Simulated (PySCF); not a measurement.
CH4AlClOS (SMILES C[O][Al]([SH])[Cl]), singlet, at a GFN2-xTB geometry (such geometries of metal compounds can be far from the true shape), with bond 5-4 at 2.4 times its length.

Here is a job for PySCF.
```python
from pyscf import gto, scf, mcscf, mp
import numpy

mol = gto.Mole()
mol.atom = '''
    Al   -0.06886217    0.06158581    0.05709731
    Cl   -1.72935969    1.05822104    0.66887095
    O    -0.04646070   -0.84689150   -1.31030184
    C     0.05780529   -1.63435824   -2.46378976
    H    -1.01282525   -3.98516875   -2.02624180
    H    -0.46757657   -1.14965725   -3.28934336
    H     1.10813424   -1.76347866   -2.73210353
    S     1.79847966    0.14815234    1.20726711
    H     1.29123556    0.94746917    2.13873353
'''
mol.basis = '6-31g'
mol.verbose = 4
mol.build()

mf = scf.RHF(mol)
mf.kernel()
mc = mcscf.CASSCF(mf, 4, 6)
mc.fix_spin_(ss=0.0)
noons, natorbs = mcscf.addons.make_natural_orbitals(mp.MP2(mf).run())
mc.kernel(natorbs)
occ = numpy.linalg.eigvalsh(mc.fcisolver.make_rdm1(mc.ci, mc.ncas, mc.nelecas))[::-1]
ss = mc.fcisolver.spin_square(mc.ci, mc.ncas, mc.nelecas)[0]
print('natural occupations', occ.round(4), ' <S^2>', round(ss, 4))
```

Q: What does this run give for the SCF-reference Mulliken (on the basis functions themselves) charges in atom order, nuclear repulsion energy, SCF-reference dipole moment?

A: 
* **SCF-reference Mulliken (on the basis functions themselves) charges in atom order**: Al1 1.40, Cl2 -0.39, O3 -1.08, C4 0.19, H5 -0.19, H6 0.19, H7 0.19, S8 -0.37, H9 0.06
* **nuclear repulsion energy**: 320.5844 Eh
* **SCF-reference dipole moment**: 2.93 D
